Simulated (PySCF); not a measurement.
## A run, input to output

The script drives PySCF SCF with an in-house response code with single-precision fitted integrals, so total energies wander by about 1e-6 Eh between cycles (the fitting error itself is about 1e-3 Eh and cancels in differences); atoms count from 0. Pop asks for populations, which are stored and not printed.

Job and coordinates (Å):

```
{"job": {"kind": "nmr", "xc": "KT3", "basis": "pcSseg-1", "pop": false}, "charge": 0, "multiplicity": 1}
C     18.063078     1.072607     1.017151
C     18.469939     0.705650    -0.253594
C     18.282986    -0.592684    -0.695651
C     17.691576    -1.543859     0.125267
C     17.459838    -2.949407    -0.352915
C     15.972382    -3.220857    -0.612903
C     15.423582    -2.365872    -1.751380
C     13.973954    -2.697926    -2.108926
C     12.969411    -2.506367    -0.971518
C     12.925692    -1.074780    -0.443460
C     11.803876    -0.878488     0.573683
C     11.833819     0.494811     1.244878
C     11.502596     1.640598     0.291582
C     11.481482     3.002041     0.986471
C     10.374070     3.197595     2.025539
C      8.950425     3.118965     1.456574
C      8.285076     1.755197     1.645402
C      6.820907     1.736254     1.202306
C      6.645321     1.848033    -0.311067
C      5.177910     1.835097    -0.742593
C      4.497831     0.485355    -0.516856
C      3.126057     0.384553    -1.184077
C      2.085953     1.318387    -0.568901
C      0.699153     1.095979    -1.168217
C     -0.342380     2.039284    -0.571291
C     -1.731490     1.814000    -1.163557
C     -2.757045     2.780601    -0.575531
C     -4.186111     2.509204    -1.046049
C     -4.379635     2.785556    -2.536840
C     -5.842397     2.740533    -2.996685
C     -6.297299     1.390840    -3.556673
C     -6.333462     0.230397    -2.561264
C     -7.247997     0.443512    -1.354435
C     -8.715200     0.631156    -1.732326
C     -9.610213     0.687168    -0.496761
C    -11.066200     1.024625    -0.820393
C    -11.770343     0.030874    -1.745897
C    -11.821553    -1.384010    -1.175255
C    -12.652491    -2.347443    -2.024579
C    -14.137857    -1.992085    -2.146563
C    -14.839697    -1.716064    -0.816072
C    -14.804000    -2.898827     0.147980
C    -15.390719    -2.534566     1.508765
C    -15.393993    -3.726962     2.463913
C    -15.744917    -3.341999     3.903906
C    -14.522216    -2.958422     4.752215
C    -13.803746    -1.740596     4.245424
C    -12.619577    -1.852907     3.526589
C    -11.977173    -0.727863     3.039698
C    -12.507469     0.529692     3.270534
C    -13.679109     0.655107     3.998238
C    -14.320751    -0.471215     4.480671
C     17.294835    -1.166339     1.403262
C     17.477135     0.130738     1.846287
H     18.202843     2.086984     1.361222
H     18.936311     1.431677    -0.903770
H     18.602422    -0.871100    -1.690575
H     17.813755    -3.653678     0.405036
H     18.025556    -3.125634    -1.270382
H     15.415244    -3.017796     0.302650
H     15.841379    -4.277233    -0.859944
H     16.038968    -2.526753    -2.641086
H     15.508318    -1.311594    -1.483310
H     13.674865    -2.065939    -2.948887
H     13.922959    -3.737270    -2.444190
H     13.200405    -3.191008    -0.153539
H     11.977870    -2.774918    -1.345758
H     13.876622    -0.827142     0.031763
H     12.783227    -0.394830    -1.284862
H     11.894653    -1.645666     1.347320
H     10.837423    -1.021211     0.083402
H     12.824501     0.663958     1.674283
H     11.113806     0.492001     2.064942
H     10.539006     1.457098    -0.185706
H     12.256470     1.678437    -0.497562
H     11.379792     3.779708     0.224351
H     12.445229     3.153558     1.480286
H     10.523082     4.186142     2.467119
H     10.487286     2.470231     2.830873
H      8.325861     3.863266     1.956936
H      8.978983     3.377378     0.397274
H      8.326916     1.495435     2.706827
H      8.829679     0.985591     1.097585
H      6.371857     0.801519     1.543142
H      6.286789     2.557465     1.686788
H      7.171299     1.022418    -0.797378
H      7.096758     2.779800    -0.657255
H      4.643192     2.614357    -0.196629
H      5.124385     2.078071    -1.807174
H      5.140570    -0.301139    -0.920932
H      4.382164     0.302937     0.552969
H      2.768523    -0.644645    -1.093127
H      3.224468     0.605870    -2.249802
H      2.043514     1.149194     0.509999
H      2.381133     2.356488    -0.731745
H      0.746325     1.247818    -2.249594
H      0.390929     0.061969    -0.993054
H     -0.038755     3.073254    -0.753444
H     -0.382925     1.893051     0.511270
H     -1.680729     1.943384    -2.246130
H     -2.046781     0.786622    -0.964648
H     -2.726110     2.701504     0.514355
H     -2.478064     3.804056    -0.838632
H     -4.444139     1.475815    -0.812794
H     -4.863324     3.155812    -0.481390
H     -3.978187     3.781446    -2.741576
H     -3.799803     2.073116    -3.125138
H     -6.493211     3.039937    -2.174003
H     -5.977405     3.475788    -3.794370
H     -7.293435     1.518095    -3.986024
H     -5.628687     1.111899    -4.375974
H     -6.669093    -0.661256    -3.098692
H     -5.320824     0.030334    -2.206468
H     -6.909538     1.306885    -0.779937
H     -7.162506    -0.431760    -0.704070
H     -9.022873    -0.196839    -2.373399
H     -8.836474     1.558104    -2.295732
H     -9.225612     1.454019     0.181468
H     -9.560210    -0.266223     0.032419
H    -11.101461     2.013605    -1.285433
H    -11.625276     1.082528     0.117300
H    -11.274415     0.012298    -2.718075
H    -12.787538     0.393198    -1.905818
H    -10.807243    -1.784697    -1.115501
H    -12.219781    -1.347772    -0.159846
H    -12.559673    -3.348997    -1.598762
H    -12.228569    -2.385943    -3.031739
H    -14.246684    -1.111478    -2.783630
H    -14.642960    -2.820110    -2.651178
H    -15.881719    -1.457215    -1.022489
H    -14.382596    -0.849803    -0.334786
H    -15.356951    -3.736956    -0.282981
H    -13.772211    -3.221102     0.294883
H    -16.414696    -2.173350     1.384575
H    -14.803056    -1.721804     1.937109
H    -16.118743    -4.458720     2.098864
H    -14.413594    -4.208148     2.449974
H    -16.230899    -4.188657     4.394982
H    -16.456055    -2.513652     3.893225
H    -14.865217    -2.772250     5.773723
H    -13.833546    -3.806242     4.777102
H    -12.198342    -2.831548     3.342192
H    -11.058070    -0.832121     2.481309
H    -12.008377     1.408166     2.887731
H    -14.092635     1.634207     4.193147
H    -15.236039    -0.366984     5.046902
H     16.842660    -1.898878     2.057938
H     17.165848     0.407108     2.843389
```

Command:

```bash
OMP_NUM_THREADS=8 python large_run.py task.json out
```

Problem. What does the program print?

Solution. 
```
start: PBE on a coarse grid of 109250 points
cycle   1  E = -2109.7868028345  dE =  4.307e+00  |g| = 1.765e+00  |ddm| = 1.102e+01
cycle   2  E = -2108.5834516561  dE =  1.203e+00  |g| = 2.758e+00  |ddm| = 4.891e+00
cycle   3  E = -2110.6829224720  dE = -2.099e+00  |g| = 1.983e-01  |ddm| = 3.278e+00
cycle   4  E = -2110.6894098878  dE = -6.487e-03  |g| = 1.123e-01  |ddm| = 3.536e-01
cycle   5  E = -2110.6921081011  dE = -2.698e-03  |g| = 5.272e-02  |ddm| = 1.583e-01
cycle   6  E = -2110.6928488520  dE = -7.408e-04  |g| = 1.656e-02  |ddm| = 7.014e-02
cycle   7  E = -2110.6929168374  dE = -6.799e-05  |g| = 3.216e-03  |ddm| = 1.921e-02
final grid: 966417 points
cycle   8  E = -2148.9284571529  dE = -1.401e-01  |g| = 4.637e-02  |ddm| = 1.213e+00
cycle   9  E = -2148.9290527104  dE = -5.956e-04  |g| = 2.420e-02  |ddm| = 1.207e-01
cycle  10  E = -2148.9291421495  dE = -8.944e-05  |g| = 1.428e-02  |ddm| = 3.527e-02
cycle  11  E = -2148.9291956039  dE = -5.345e-05  |g| = 4.650e-03  |ddm| = 1.983e-02
cycle  12  E = -2148.9291999633  dE = -4.359e-06  |g| = 2.065e-03  |ddm| = 7.223e-03
cycle  13  E = -2148.9291987474  dE =  1.216e-06  |g| = 2.925e-04  |ddm| = 2.379e-03
cycle  14  E = -2148.9292023711  dE = -3.624e-06  |g| = 1.667e-04  |ddm| = 4.536e-04
cycle  15  E = -2148.9292015705  dE =  8.007e-07  |g| = 5.471e-05  |ddm| = 2.202e-04
converged SCF energy = -2148.9292015705

GIAO shielding tensors (ppm)
atom      isotropic    diamagn.    paramagn.     s11        s22        s33       span
  0 C       65.014     242.886    -177.873    -33.905     54.777    174.169    208.075
  1 C       63.208     238.482    -175.273    -36.651     54.471    171.805    208.455
  2 C       60.771     221.454    -160.682    -37.252     61.668    157.899    195.151
  3 C       48.279     245.157    -196.877    -39.724     11.184    173.378    213.101
  4 C      142.873     248.308    -105.435    132.581    138.449    157.588     25.007
  5 C      150.247     238.905     -88.658    137.973    145.564    167.203     29.230
  6 C      155.447     260.231    -104.784    136.102    161.102    169.137     33.035
  7 C      150.639     258.125    -107.486    142.113    149.958    159.845     17.732
  8 C      153.088     260.101    -107.014    136.146    151.221    171.896     35.750
  9 C      153.877     276.408    -122.531    143.104    152.061    166.468     23.364
 10 C      149.223     262.451    -113.228    136.613    145.974    165.081     28.468
 11 C      152.960     264.988    -112.028    136.802    156.952    165.126     28.324
 12 C      155.550     256.271    -100.721    143.644    155.782    167.224     23.579
 13 C      148.277     251.021    -102.744    140.655    145.685    158.491     17.836
 14 C      155.758     251.497     -95.739    144.843    147.289    175.142     30.299
 15 C      151.620     251.716    -100.096    134.792    149.618    170.449     35.656
 16 C      146.343     267.081    -120.739    130.220    141.767    167.041     36.822
 17 C      149.584     261.264    -111.680    132.066    151.719    164.968     32.902
 18 C      149.882     267.547    -117.665    133.329    151.617    164.699     31.370
 19 C      150.057     262.208    -112.150    134.224    150.184    165.764     31.539
 20 C      149.796     266.402    -116.606    132.367    150.889    166.130     33.763
 21 C      147.260     262.717    -115.457    134.312    142.615    164.854     30.542
 22 C      148.598     266.676    -118.077    127.481    149.889    168.425     40.944
 23 C      146.128     264.965    -118.837    126.070    142.299    170.016     43.945
 24 C      146.031     265.253    -119.222    125.833    142.203    170.055     44.222
 25 C      148.687     265.208    -116.521    127.706    150.018    168.335     40.629
 26 C      146.623     261.362    -114.739    133.519    141.615    164.736     31.218
 27 C      145.319     264.828    -119.509    129.078    141.652    165.226     36.149
 28 C      150.099     257.278    -107.179    134.843    146.603    168.853     34.010
 29 C      156.274     257.522    -101.247    145.270    147.457    176.096     30.827
 30 C      151.816     256.788    -104.972    140.049    148.531    166.867     26.819
 31 C      153.491     261.570    -108.080    144.264    152.346    163.863     19.599
 32 C      153.873     266.860    -112.987    135.469    151.953    174.197     38.728
 33 C      155.031     267.592    -112.561    146.107    152.183    166.802     20.694
 34 C      152.931     257.026    -104.095    135.653    150.027    173.113     37.461
 35 C      150.745     255.856    -105.111    143.577    148.919    159.737     16.160
 36 C      158.134     257.204     -99.070    144.251    159.300    170.852     26.601
 37 C      159.711     253.105     -93.393    147.177    160.978    170.979     23.803
 38 C      156.138     246.522     -90.384    142.937    155.634    169.843     26.906
 39 C      156.457     244.569     -88.112    143.332    156.235    169.803     26.471
 40 C      155.215     244.044     -88.829    139.161    152.127    174.358     35.197
 41 C      152.936     238.265     -85.329    134.920    152.666    171.221     36.301
 42 C      148.421     238.911     -90.490    129.151    144.322    171.791     42.640
 43 C      149.301     232.513     -83.212    135.004    145.671    167.227     32.223
 44 C      149.058     236.612     -87.554    145.725    147.650    153.800      8.075
 45 C      141.146     232.336     -91.190    132.623    137.774    153.040     20.417
 46 C       47.159     267.448    -220.289    -41.401      9.177    173.700    215.101
 47 C       61.679     281.050    -219.371    -37.223     63.138    159.122    196.344
 48 C       62.016     265.350    -203.334    -37.909     51.423    172.535    210.444
 49 C       64.394     260.717    -196.323    -34.347     53.573    173.957    208.303
 50 C       62.006     253.570    -191.564    -38.915     53.060    171.874    210.789
 51 C       62.090     234.748    -172.658    -33.524     54.501    165.295    198.819
 52 C       63.386     253.793    -190.407    -33.909     56.247    167.819    201.728
 53 C       62.578     245.625    -183.047    -38.771     53.630    172.876    211.647
 54 H       24.570      21.532       3.038     21.797     25.463     26.450      4.653
 55 H       24.547      12.343      12.203     21.417     25.353     26.870      5.453
 56 H       24.636      14.276      10.360     21.406     23.595     28.906      7.500
 57 H       28.522       6.696      21.826     24.886     26.714     33.967      9.081
 58 H       29.515      12.544      16.971     25.863     28.436     34.245      8.382
 59 H       30.050      37.178      -7.128     25.521     31.456     33.174      7.653
 60 H       30.370      26.715       3.654     25.756     29.762     35.591      9.835
 61 H       30.732      30.226       0.507     25.189     30.944     36.064     10.876
 62 H       30.401      43.045     -12.644     25.786     30.328     35.089      9.303
 63 H       30.225      46.142     -15.917     25.389     29.506     35.781     10.392
 64 H       30.124      41.353     -11.228     24.925     29.321     36.127     11.202
 65 H       30.344      48.837     -18.492     26.629     31.582     32.822      6.192
 66 H       30.573      58.925     -28.352     24.630     31.088     36.000     11.370
 67 H       31.083      49.012     -17.928     23.410     31.833     38.007     14.597
 68 H       30.858      55.127     -24.269     25.832     31.898     34.842      9.010
 69 H       30.362      50.620     -20.258     25.594     31.321     34.171      8.577
 70 H       30.703      59.333     -28.630     25.183     31.290     35.637     10.455
 71 H       31.075      39.426      -8.351     25.827     31.200     36.199     10.372
 72 H       29.845      47.660     -17.815     24.896     29.308     35.332     10.436
 73 H       30.686      47.649     -16.963     25.691     30.667     35.699     10.007
 74 H       30.247      37.472      -7.226     24.443     30.931     35.366     10.923
 75 H       30.188      30.892      -0.704     25.509     29.379     35.675     10.165
 76 H       30.350      22.981       7.369     24.780     29.822     36.448     11.668
 77 H       29.995      26.844       3.151     23.653     29.758     36.573     12.920
 78 H       30.389      33.007      -2.617     27.615     30.644     32.909      5.295
 79 H       30.464      41.391     -10.927     24.194     31.509     35.689     11.495
 80 H       30.358      41.486     -11.128     26.323     31.123     33.629      7.306
 81 H       30.236      46.589     -16.353     25.296     31.348     34.066      8.770
 82 H       30.422      49.342     -18.920     24.481     30.255     36.530     12.049
 83 H       29.862      50.708     -20.846     23.683     30.701     35.203     11.521
 84 H       30.932      48.688     -17.756     25.731     32.193     34.872      9.141
 85 H       30.844      47.472     -16.628     25.399     32.075     35.059      9.661
 86 H       29.779      44.645     -14.866     23.596     30.702     35.041     11.445
 87 H       30.278      48.539     -18.261     24.528     31.720     34.585     10.057
 88 H       30.451      44.236     -13.785     24.619     31.896     34.838     10.218
 89 H       30.501      47.513     -17.011     24.386     31.643     35.475     11.089
 90 H       30.146      51.196     -21.050     24.893     32.030     33.514      8.621
 91 H       30.102      48.846     -18.744     24.373     31.360     34.574     10.201
 92 H       30.478      46.576     -16.098     25.782     32.004     33.649      7.867
 93 H       30.789      51.297     -20.508     25.570     32.989     33.809      8.239
 94 H       30.206      48.892     -18.685     24.130     31.462     35.027     10.897
 95 H       30.491      47.956     -17.465     25.337     32.593     33.544      8.207
 96 H       30.461      50.992     -20.530     25.363     32.480     33.542      8.179
 97 H       30.502      46.847     -16.345     25.257     32.465     33.785      8.529
 98 H       30.464      49.964     -19.500     25.486     32.597     33.310      7.825
 99 H       30.159      48.367     -18.208     24.268     31.401     34.807     10.538
100 H       30.745      51.701     -20.956     25.330     32.543     34.362      9.032
101 H       30.104      46.802     -16.699     24.525     31.462     34.325      9.800
102 H       30.516      43.844     -13.327     25.839     31.720     33.989      8.150
103 H       30.112      51.685     -21.573     24.771     30.084     35.480     10.710
104 H       30.187      43.598     -13.411     24.869     31.089     34.604      9.735
105 H       30.369      40.137      -9.768     24.350     31.427     35.330     10.980
106 H       30.288      45.451     -15.163     25.512     31.030     34.321      8.809
107 H       30.381      39.476      -9.096     26.956     30.689     33.497      6.541
108 H       29.966      31.557      -1.592     23.763     29.835     36.298     12.535
109 H       29.818      34.657      -4.838     24.763     29.857     34.835     10.072
110 H       30.347      39.657      -9.310     25.927     29.076     36.039     10.111
111 H       30.264      45.305     -15.041     25.538     29.772     35.481      9.944
112 H       29.859      53.196     -23.336     25.528     28.612     35.437      9.909
113 H       30.060      52.765     -22.705     24.643     29.812     35.725     11.082
114 H       30.474      55.794     -25.319     24.692     32.219     34.513      9.821
115 H       30.568      45.939     -15.371     23.943     31.795     35.967     12.023
116 H       30.580      43.751     -13.170     24.275     32.039     35.427     11.153
117 H       30.315      47.824     -17.509     24.482     32.140     34.322      9.840
118 H       30.030      49.967     -19.937     25.437     30.469     34.183      8.746
119 H       30.105      32.525      -2.420     25.479     29.444     35.393      9.914
120 H       29.965      34.316      -4.352     25.251     28.213     36.429     11.178
121 H       30.576      38.105      -7.529     25.115     31.467     35.145     10.031
122 H       30.331      26.504       3.826     24.868     31.266     34.858      9.990
123 H       30.252      52.549     -22.296     24.776     30.866     35.115     10.338
124 H       30.744      40.123      -9.380     23.564     31.907     36.760     13.196
125 H       29.949      35.702      -5.754     26.220     29.131     34.496      8.276
126 H       30.513      36.528      -6.015     24.899     30.155     36.485     11.586
127 H       30.074      22.492       7.582     25.447     29.395     35.381      9.934
128 H       30.489      15.841      14.648     25.194     29.135     37.139     11.945
129 H       30.742       8.202      22.540     25.438     30.623     36.165     10.727
130 H       30.980      27.262       3.717     27.141     32.501     33.297      6.156
131 H       31.133      16.126      15.007     25.929     31.685     35.786      9.857
132 H       30.721      35.834      -5.113     26.678     30.780     34.705      8.027
133 H       31.139       7.735      23.404     27.101     31.413     34.904      7.803
134 H       31.829      24.128       7.701     24.432     29.951     41.104     16.671
135 H       30.012       6.181      23.831     24.574     29.886     35.577     11.003
136 H       30.695      24.126       6.569     28.844     30.785     32.456      3.612
137 H       29.709       1.294      28.415     24.398     28.188     36.540     12.142
138 H       30.369       7.267      23.102     27.449     29.133     34.526      7.077
139 H       28.587      17.780      10.807     24.409     27.095     34.257      9.848
140 H       29.385      26.128       3.257     25.846     28.708     33.602      7.756
141 H       24.523      48.615     -24.092     21.407     23.461     28.700      7.293
142 H       24.457      60.811     -36.354     22.231     23.826     27.313      5.082
143 H       24.536      47.131     -22.595     21.188     24.648     27.771      6.583
144 H       24.410      24.669      -0.260     20.865     25.375     26.990      6.125
145 H       24.491      22.624       1.867     20.726     24.019     28.729      8.003
146 H       24.522      29.510      -4.988     21.999     22.639     28.928      6.929
147 H       24.426      32.005      -7.578     22.132     24.384     26.764      4.633
```

Problem. Roughly how long does this take on 8 threads of Arm Neoverse V1 (shared host), and how large is the basis?

Solution. About 2.3 min of wall time, peak memory 4.7 GiB; 1388 basis functions and 3680 fitting functions.
